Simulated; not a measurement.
Z-matrix (Å, degrees):
```
C
C 1 1.536
C 1 1.536 2 90.0
F 1 1.371 2 115.3 3 118.3
H 1 1.091 2 113.7 3 -116.1
C 2 1.525 1 87.1 3 16.4
H 2 1.088 1 119.1 3 136.2
H 2 1.091 1 110.1 3 -94.2
H 3 1.091 1 110.1 2 94.2
H 3 1.088 1 119.1 2 -136.2
F 6 1.359 2 112.2 1 97.9
F 6 1.349 2 117.2 1 -138.0
```

Charge 0, multiplicity 1.

Q: List the ωB97M-V/def2-TZVPP orbital energies in eV. (Estimate.)

A: the program gave: Occupied: -678.02, -678.00, -677.57, -286.17, -284.16, -282.04, -282.04, -38.02, -36.59, -36.40, -27.44, -22.59, -21.74, -19.73, -18.59, -17.65, -17.27, -17.23, -16.22, -15.43, -15.20, -14.73, -14.21, -13.87, -13.66, -12.02, -11.87, -11.62. Lowest empty: 2.74, 2.96, 3.70, 3.85, 4.38, 4.90, 5.11, 5.68.

Wall time of a run on this molecule: wB97M-V/def2-TZVPP single point, 13 s. It ran on 4 threads of Intel Xeon Platinum 8259CL. Shared host; development build.
